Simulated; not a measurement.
The americium ion Am33+, 62 electrons, occupied as [Kr] 4d10 4f14 5s2. All-electron calculation, Dirac Kohn-Sham, PBE, spin-unpolarised, spherical densities, finite nucleus; Fermi nuclear charge, rms radius 5.9048 fm. Program: a radial shooting solver on a logarithmic mesh with Libxc functionals.

Radial electron density D(r) = 4 pi r^2 rho(r):

r (bohr)  D(r) (e/bohr)
0.001151          32.57
0.001487          44.32
0.001921          59.13
0.002481          76.96
0.003205          97.07
0.004173          118.3
0.00539           136.2
0.006963          147.6
0.008995          149.5
0.01162           142.2
0.01501           132.5
0.01954           132.2
0.02525           149.3
0.03261           174.7
0.04212           184.0
0.05441           165.5
0.07085           148.1
0.09153           164.4
0.1182            178.5
0.1527            144.5
0.1973            111.8
0.2569            123.9
0.3318            113.7
0.4286            62.64
0.5537            22.21
0.7153            5.560
0.9314           0.6951
1.203           0.03022
1.554         0.0002832

D(r) has 4 maxima, at r = 0.00830, 0.0402, 0.114, 0.281 bohr, and minima at 0.0173, 0.0714, 0.204 bohr, inside which lie 2.09, 10.89, 30.56 electrons.

The calculation behind this took 0.11 s (wall time) on one thread (processor not recorded).
